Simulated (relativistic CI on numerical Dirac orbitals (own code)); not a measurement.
## Energy levels of Bk²²⁺

Calculated at this level of theory: Dirac-Coulomb-Breit CI, separate exchange-only KLI orbitals for each configuration, model QED, unscaled Slater integrals (own radial code, finite nucleus).

Configuration list (outside the closed core [Kr] 4d10): 4f¹⁴5s²5p⁶5d⁷, 4f¹⁴5s²5p⁶5d⁶5f, 4f¹⁴5s²5p⁵5d⁸, 4f¹⁴5s²5p⁶5d⁶6s, 4f¹⁴5s²5p⁶5d⁶5g, 4f¹⁴5s5p⁶5d⁸, 4f¹⁴5s²5p⁵5d⁷5f, 4f¹⁴5s²5p⁶5d⁶6p, 4f¹⁴5s²5p⁶5d⁵5f6s, 4f¹⁴5s²5p⁶5d⁵6s6p, 4f¹⁴5s²5p⁶5d⁶6d, 4f¹⁴5s²5p⁵5d⁷5g, 4f¹⁴5s5p⁶5d⁷5f, 4f¹⁴5s²5p⁵5d⁷6s, 4f¹⁴5s²5p⁶5d⁶7s, 4f¹⁴5s²5p⁶5d⁶6f, 4f¹⁴5s²5p⁶5d⁶7p, 4f¹⁴5s²5p⁶5d⁶8s, 4f¹⁴5s²5p⁶5d⁶7f, 4f¹³5s²5p⁶5d⁸, 4f¹⁴5p⁶5d⁸6p, 4f¹⁴5s²5p⁶5d⁵6s², 4f¹⁴5s²5p⁶5d⁴5f6s², 4f¹⁴5s²5p⁶5d⁴5g6s², 4f¹⁴5s²5p⁵5d⁵5f6s², 4f¹⁴5p⁶5d⁹, 4f¹⁴5p⁵5d¹⁰, 4f¹⁴5p⁵5d⁹5f, 4f¹⁴5p⁶5d⁸6s, 4f¹⁴5p⁵5d⁹6s, 4f¹⁴5p⁵5d⁸5f6s. Double excitations out of closed p, d and f shells are left out; levels of such configurations are missing from the list, as are those of other unlisted configurations, and high levels can miss mixing partners. These lack a partner that the ground configuration has and come out too high: 4f¹⁴5s²5p⁵5d⁷5g, 4f¹³5s²5p⁶5d⁸.

The lowest level is 4f¹⁴5s²5p⁶5d⁷ ⁴F9/2, with 60 % of that term; Hund's rules for 4f¹⁴5s²5p⁶5d⁷ give ⁴F with J = 9/2, in agreement.

| No. | Configuration | Term | J | E (eV) | % | Next component (%) | Landé g | jj configuration (%) |
| --- | --- | --- | --- | --- | --- | --- | --- | --- |
| 1 | 4f¹⁴5s²5p⁶5d⁷ | ⁴F | 9/2 | 0.000 | 60 | 34 ²G | 1.233 | 5d5/2^3 (97) |
| 2 | 4f¹⁴5s²5p⁶5d⁷ | ²P | 3/2 | 3.149 | 49 | 27 ²D | 1.219 | 5d5/2^3 (98) |
| 3 | 4f¹⁴5s²5p⁶5d⁷ | ²D | 5/2 | 5.149 | 47 | 25 ⁴P | 1.231 | 5d5/2^3 (95) |
| 4 | 4f¹⁴5s²5p⁶5d⁷ | ⁴F | 7/2 | 13.240 | 86 | 12 ²G | 1.192 | 5d3/2^3 5d5/2^4 (98) |
| 5 | 4f¹⁴5s²5p⁶5d⁷ | ²H | 9/2 | 15.130 | 36 | 34 ⁴F | 1.112 | 5d3/2^3 5d5/2^4 (97) |
| 6 | 4f¹⁴5s²5p⁶5d⁷ | ⁴P | 3/2 | 15.719 | 36 | 32 ⁴F | 1.018 | 5d3/2^3 5d5/2^4 (98) |
| 7 | 4f¹⁴5s²5p⁶5d⁷ | ⁴P | 5/2 | 16.023 | 58 | 24 ⁴F | 1.382 | 5d3/2^3 5d5/2^4 (96) |
| 8 | 4f¹⁴5s²5p⁶5d⁷ | ⁴P | 1/2 | 16.645 | 52 | 47 ²P | 1.715 | 5d3/2^3 5d5/2^4 (99) |
| 9 | 4f¹⁴5s²5p⁶5d⁷ | ²H | 11/2 | 17.173 | 99 | 1 4f¹⁴5s²5p⁵5d⁷5f ²H | 1.089 | 5d3/2^3 5d5/2^4 (99) |
| 10 | 4f¹⁴5s²5p⁶5d⁷ | ²F | 7/2 | 18.735 | 50 | 46 ²G | 1.026 | 5d3/2^3 5d5/2^4 (96) |
| 11 | 4f¹⁴5s²5p⁶5d⁷ | ²F | 5/2 | 19.836 | 63 | 30 ²D | 0.990 | 5d3/2^3 5d5/2^4 (96) |
| 12 | 4f¹⁴5s²5p⁶5d⁷ | ²D | 3/2 | 24.651 | 85 | 9 ⁴F | 0.788 | 5d3/2^3 5d5/2^4 (94) |
| 13 | 4f¹⁴5s²5p⁶5d⁷ | ⁴F | 5/2 | 28.678 | 59 | 35 ²D | 1.105 | 5d3/2^2 5d5/2^5 (97) |
| 14 | 4f¹⁴5s²5p⁶5d⁷ | ⁴P | 3/2 | 29.464 | 37 | 31 ⁴F | 1.177 | 5d3/2^2 5d5/2^5 (96) |
| 15 | 4f¹⁴5s²5p⁶5d⁷ | ²H | 9/2 | 30.843 | 58 | 36 ²G | 1.003 | 5d3/2^2 5d5/2^5 (99) |
| 16 | 4f¹⁴5s²5p⁶5d⁷ | ²P | 1/2 | 30.916 | 52 | 47 ⁴P | 1.617 | 5d3/2^2 5d5/2^5 (99) |
| 17 | 4f¹⁴5s²5p⁶5d⁷ | ²F | 7/2 | 31.654 | 47 | 41 ²G | 1.045 | 5d3/2^2 5d5/2^5 (95) |
| 18 | 4f¹⁴5s²5p⁶5d⁷ | ²D | 5/2 | 37.928 | 71 | 19 ²F | 1.167 | 5d3/2^2 5d5/2^5 (97) |
| 19 | 4f¹⁴5s²5p⁶5d⁷ | ²D | 3/2 | 45.928 | 56 | 22 ⁴F | 0.854 | 5d3/2 5d5/2^6 (97) |
| 20 | 4f¹⁴5s²5p⁵5d⁸ | ⁴G° | 11/2 | 128.641 | 87 | 7 ²H° | 1.256 | 5p3/2^3 5d5/2^4 (92) |
| 21 | 4f¹⁴5s²5p⁵5d⁸ | ²D° | 5/2 | 129.858 | 51 | 16 ²F° | 1.191 | 5p3/2^3 5d5/2^4 (87) |
| 22 | 4f¹⁴5s²5p⁵5d⁸ | ⁴F° | 9/2 | 129.936 | 46 | 25 ²G° | 1.240 | 5p3/2^3 5d5/2^4 (76) |
| 23 | 4f¹⁴5s²5p⁵5d⁸ | ²P° | 1/2 | 131.076 | 36 | 25 ²S° | 1.192 | 5p3/2^3 5d5/2^4 (72) |
| 24 | 4f¹⁴5s²5p⁵5d⁸ | ²F° | 7/2 | 131.432 | 48 | 37 ⁴D° | 1.245 | 5p3/2^3 5d5/2^4 (89) |
| 25 | 4f¹⁴5s²5p⁵5d⁸ | ⁴D° | 7/2 | 132.816 | 27 | 18 ²F° | 1.270 | 5p3/2^3 5d5/2^4 (49) |
| 26 | 4f¹⁴5s²5p⁶5d⁶6s | ⁴F | 9/2 | 132.845 | 39 | 39 ⁶D | 1.366 | 5d5/2^2 6s (94) |
| 27 | 4f¹⁴5s²5p⁵5d⁸ | ²P° | 3/2 | 134.313 | 23 | 14 4f¹⁴5s²5p⁶5d⁶5f ²P° | 1.323 | 5p3/2^3 5d5/2^4 (52) |
| 28 | 4f¹⁴5s²5p⁶5d⁶6s | ²F | 7/2 | 134.863 | 26 | 24 ⁴D | 1.163 | 5d5/2^2 6s (97) |
| 29 | 4f¹⁴5s²5p⁶5d⁶6s | ⁴P | 5/2 | 135.177 | 42 | 19 ⁴D | 1.450 | 5d5/2^2 6s (95) |
| 30 | 4f¹⁴5s²5p⁶5d⁶5f | ⁴G° | 9/2 | 135.889 | 23 | 18 ²H° | 1.093 | 5d5/2^2 5f5/2 (88) |
| 31 | 4f¹⁴5s²5p⁶5d⁶5f | ⁶G° | 11/2 | 136.352 | 22 | 22 ⁴H° | 1.190 | 5d5/2^2 5f5/2 (78) |
| 32 | 4f¹⁴5s²5p⁶5d⁶6s | ²P | 3/2 | 136.382 | 28 | 26 ²D | 1.158 | 5d5/2^2 6s (96) |
| 33 | 4f¹⁴5s²5p⁵5d⁸ | ²D° | 5/2 | 136.774 | 16 | 14 4f¹⁴5s²5p⁶5d⁶5f ⁴F° | 1.207 | 5d5/2^2 5f5/2 (58) |
| 34 | 4f¹⁴5s²5p⁶5d⁶5f | ⁴D° | 3/2 | 138.036 | 27 | 15 ⁶D° | 1.245 | 5d5/2^2 5f5/2 (89) |
| 35 | 4f¹⁴5s²5p⁶5d⁶5f | ⁴H° | 13/2 | 138.119 | 29 | 27 ⁶G° | 1.219 | 5d5/2^2 5f7/2 (48) |
| 36 | 4f¹⁴5s²5p⁶5d⁶5f | ⁶D° | 5/2 | 138.219 | 15 | 14 ⁴D° | 1.263 | 5d5/2^2 5f5/2 (77) |
| 37 | 4f¹⁴5s²5p⁶5d⁶5f | ⁴D° | 1/2 | 138.286 | 54 | 25 ²P° | 0.439 | 5d5/2^2 5f5/2 (84) |
| 38 | 4f¹⁴5s²5p⁶5d⁶5f | ⁴F° | 7/2 | 138.732 | 15 | 13 ⁴G° | 1.158 | 5d5/2^2 5f5/2 (58) |
| 39 | 4f¹⁴5s²5p⁵5d⁸ | ²P° | 3/2 | 139.369 | 31 | 15 ⁴D° | 1.249 | 5p3/2^3 5d5/2^4 (63) |
| 40 | 4f¹⁴5s²5p⁶5d⁶6s | ⁴P | 1/2 | 139.797 | 39 | 29 ²S | 2.241 | 5d5/2^2 6s (87) |
| 41 | 4f¹⁴5s²5p⁶5d⁶5f | ⁴G° | 9/2 | 139.903 | 18 | 17 ²G° | 1.147 | 5d5/2^2 5f5/2 (74) |
| 42 | 4f¹⁴5s²5p⁵5d⁸ | ²D° | 5/2 | 140.325 | 18 | 17 4f¹⁴5s²5p⁶5d⁶5f ⁴F° | 1.083 | 5d5/2^2 5f5/2 (40) |
| 43 | 4f¹⁴5s²5p⁶5d⁶5f | ⁴F° | 7/2 | 140.479 | 25 | 17 ⁴G° | 1.112 | 5d5/2^2 5f5/2 (77) |
| 44 | 4f¹⁴5s²5p⁶5d⁶5f | ⁴F° | 3/2 | 140.688 | 21 | 15 ²D° | 0.958 | 5d5/2^2 5f5/2 (42) |
| 45 | 4f¹⁴5s²5p⁶5d⁶5f | ⁴I° | 15/2 | 141.172 | 39 | 36 ⁶H° | 1.212 | 5d5/2^2 5f7/2 (94) |
| 46 | 4f¹⁴5s²5p⁶5d⁶5f | ⁴F° | 7/2 | 141.184 | 24 | 20 ⁴D° | 1.271 | 5d5/2^2 5f7/2 (68) |
| 47 | 4f¹⁴5s²5p⁶5d⁶5f | ⁴H° | 13/2 | 141.208 | 26 | 25 ²I° | 1.104 | 5d5/2^2 5f5/2 (52) |
| 48 | 4f¹⁴5s²5p⁶5d⁶5f | ⁴G° | 11/2 | 143.069 | 37 | 20 ⁶F° | 1.230 | 5d5/2^2 5f7/2 (88) |
| 49 | 4f¹⁴5s²5p⁵5d⁸ | ⁴G° | 9/2 | 143.083 | 36 | 13 ²G° | 1.163 | 5p3/2^3 5d3/2^3 5d5/2^5 (59) |
| 50 | 4f¹⁴5s²5p⁵5d⁸ | ⁴F° | 7/2 | 143.408 | 29 | 22 ⁴D° | 1.216 | 5p3/2^3 5d3/2^3 5d5/2^5 (78) |
| 51 | 4f¹⁴5s²5p⁵5d⁸ | ²G° | 9/2 | 143.481 | 15 | 15 4f¹⁴5s²5p⁶5d⁶5f ²G° | 1.160 | 5d5/2^2 5f7/2 (36) |
| 52 | 4f¹⁴5s²5p⁶5d⁶5f | ⁴F° | 9/2 | 143.558 | 30 | 21 ⁴G° | 1.206 | 5d5/2^2 5f7/2 (73) |
| 53 | 4f¹⁴5s²5p⁶5d⁶5f | ²F° | 5/2 | 143.563 | 16 | 15 4f¹⁴5s²5p⁵5d⁸ ⁴D° | 1.105 | 5p3/2^3 5d3/2^3 5d5/2^5 (31) |
| 54 | 4f¹⁴5s²5p⁵5d⁸ | ²S° | 1/2 | 143.731 | 28 | 15 ⁴P° | 1.346 | 5p3/2^3 5d3/2^3 5d5/2^5 (62) |
| 55 | 4f¹⁴5s²5p⁶5d⁶5f | ²F° | 5/2 | 144.251 | 19 | 18 4f¹⁴5s²5p⁵5d⁸ ⁴D° | 1.077 | 5d5/2^2 5f5/2 (37) |
| 56 | 4f¹⁴5s²5p⁶5d⁶5f | ⁴D° | 3/2 | 144.679 | 22 | 18 4f¹⁴5s²5p⁵5d⁸ ²D° | 1.061 | 5d3/2^3 5d5/2^3 5f5/2 (30) |
| 57 | 4f¹⁴5s²5p⁶5d⁶6s | ⁶D | 7/2 | 144.842 | 65 | 11 ⁴D | 1.450 | 5d3/2^3 5d5/2^3 6s (93) |
| 58 | 4f¹⁴5s²5p⁵5d⁸ | ²D° | 3/2 | 144.961 | 17 | 16 4f¹⁴5s²5p⁶5d⁶5f ²D° | 1.127 | 5p3/2^3 5d3/2^3 5d5/2^5 (43) |
| 59 | 4f¹⁴5s²5p⁶5d⁶5f | ²I° | 11/2 | 145.052 | 15 | 14 ⁴H° | 1.108 | 5d5/2^2 5f7/2 (43) |
| 60 | 4f¹⁴5s²5p⁶5d⁶5f | ⁴P° | 1/2 | 145.767 | 27 | 17 ⁴D° | 1.397 | 5d5/2^2 5f7/2 (35) |
| 61 | 4f¹⁴5s²5p⁶5d⁶6s | ⁶D | 9/2 | 145.819 | 40 | 20 ²G | 1.265 | 5d3/2^3 5d5/2^3 6s (93) |
| 62 | 4f¹⁴5s²5p⁵5d⁸ | ⁴S° | 3/2 | 145.911 | 20 | 16 4f¹⁴5s²5p⁶5d⁶5f ⁴S° | 1.545 | 5p3/2^3 5d3/2^3 5d5/2^5 (49) |
| 63 | 4f¹⁴5s²5p⁵5d⁸ | ⁴P° | 5/2 | 146.152 | 40 | 17 ⁴D° | 1.357 | 5p3/2^3 5d3/2^3 5d5/2^5 (80) |
| 64 | 4f¹⁴5s²5p⁶5d⁶5f | ⁴G° | 5/2 | 146.626 | 16 | 14 ²F° | 1.026 | 5d5/2^2 5f7/2 (34) |
| 65 | 4f¹⁴5s²5p⁵5d⁸ | ²G° | 7/2 | 146.647 | 30 | 19 ²F° | 1.035 | 5p3/2^3 5d3/2^3 5d5/2^5 (53) |
| 66 | 4f¹⁴5s²5p⁶5d⁶6s | ⁶D | 3/2 | 146.804 | 40 | 24 ⁴P | 1.541 | 5d3/2^3 5d5/2^3 6s (94) |
| 67 | 4f¹⁴5s²5p⁶5d⁶6s | ⁴D | 5/2 | 147.091 | 43 | 18 ⁴F | 1.244 | 5d3/2^3 5d5/2^3 6s (96) |
| 68 | 4f¹⁴5s²5p⁵5d⁸ | ²G° | 7/2 | 147.351 | 19 | 16 ²F° | 1.091 | 5p3/2^3 5d3/2^3 5d5/2^5 (50) |
| 69 | 4f¹⁴5s²5p⁵5d⁸ | ⁴D° | 5/2 | 147.522 | 24 | 19 ²F° | 1.118 | 5p3/2^3 5d3/2^3 5d5/2^5 (53) |
| 70 | 4f¹⁴5s²5p⁶5d⁶6s | ⁴D | 7/2 | 147.539 | 47 | 23 ⁴H | 1.106 | 5d3/2^3 5d5/2^3 6s (99) |

Energies count from the lowest computed level; ° marks odd parity. Filled j subshells are mostly left out of the jj labels.

The mean weight of the leading LS term, summed over parents, in these 70 levels is 38 %, and that of the leading jj configuration (from the same eigenvectors) 76 %, so jj coupling describes them better and the LS labels are nominal.

At this charge energies of transitions that change n are usually good to better than 1 %, and those within a shell (Δn = 0) to a few per cent. Terms inside the open d or f shell come out 10 to 20 % too wide with unscaled integrals.

LS names give the leading component of a level, which can be under half, so a name can repeat, a term be missing and a line seem to break the LS rules.

The run behind this needed 18 s of wall time on one thread of Arm Neoverse V1. The host was shared, so the time is rough.
